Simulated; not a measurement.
Calculated with an electronic-structure code (gas phase, PBE0-D4/def2-TZVP geometries, no zero-point term in ΔE). CCSD(T)/CBS adds triple-zeta CCSD(T) − MP2 to the extrapolated MP2 energy (def2 sets, frozen cores). DFT in def2-TZVPP. Each species was taken in one conformer, which may not be the lowest.

Consider the redistribution: `S[SiH2]Cl` + `N#COBO` → `O[SiH](S)Cl` + `BOC#N`.

`S[SiH2]Cl`:

```xyz
6

S    -1.147    1.231    0.277
Si    0.387   -0.111   -0.307
Cl   -0.294   -2.027   -0.596
H    -1.288    0.695    1.502
H     1.447   -0.192    0.720
H     0.895    0.404   -1.596
```

`N#COBO`:

Cartesian coordinates in Å:
```
N -0.368 -1.088 2.608
C 0.098 -0.634 1.657
O 0.670 -0.130 0.625
B -0.053 0.197 -0.524
O 0.691 0.712 -1.508
H -1.229 0.009 -0.562
H 0.191 0.935 -2.296
```

`O[SiH](S)Cl`:

```xyz
7

O    -0.587    1.580   -0.027
Si   -0.376   -0.015    0.218
S     1.704   -0.393    0.450
Cl   -1.074   -1.148   -1.347
H    -0.091    1.997   -0.735
H    -1.186   -0.353    1.399
H     1.610   -1.669    0.041
```

`BOC#N`:

```xyz
6

B     0.626    0.766    0.127
O     0.430   -0.570   -0.167
C    -0.740   -1.111   -0.197
N    -1.758   -1.648   -0.239
H    -0.319    1.451    0.362
H     1.761    1.112    0.115
```

| level | ΔE (eV) |
| --- | --- |
| LDA (SPW92) | 0.58 |
| r2SCAN0-D4 | 0.46 |
| PBE-QIDH | 0.45 |
| BHLYP | 0.44 |
| CAM-B3LYP | 0.46 |
| MP2/def2-SVP | 0.73 |
| CCSD(T)/def2-SVP | 0.75 |
| CCSD(T)/def2-TZVPP | 0.42 |

Q: What does CCSD(T)/CBS give? (An estimate is asked.)

A: Computed: +0.39 eV. The listed levels differ from it by 0.19, 0.07, 0.06, 0.05, 0.07, 0.34, 0.36, 0.03 eV.

Largest T1 diagnostic among the species: 0.016.

From BLYP to BHLYP (50 % exact exchange), in def2-TZVPP and without D4, ΔE moves by −0.04 eV. At CCSD(T), def2-SVP lies +0.37 eV from the extrapolated value and def2-TZVPP +0.03 eV.

CCSD(T)/CBS has its own doubt, a few kJ/mol and more with outer-core shells, so smaller differences from it don't rank the levels.

Wall times of runs on species here (6 to 7 atoms): CCSD(T)/def2-SVP single point (4 runs), 0.85 to 3.2 s each; PBE0-D4/def2-TZVPP single point (4 runs), 1.6 to 4.2 s each; r2SCAN0-D4/def2-TZVPP single point (4 runs), 2.9 to 7.5 s each; PBE0-D4/def2-TZVP relaxation (4 runs), 15 to 45 s each; CCSD(T)/def2-TZVPP single point (4 runs), 13 to 72 s each; PBE0-D4/def2-TZVP vibrational analysis (4 runs), 44 s to 1.8 min each. They ran on 2 threads of Arm Neoverse V1 (where recorded). Some hosts were shared, so the times are rough. The program was a development build.
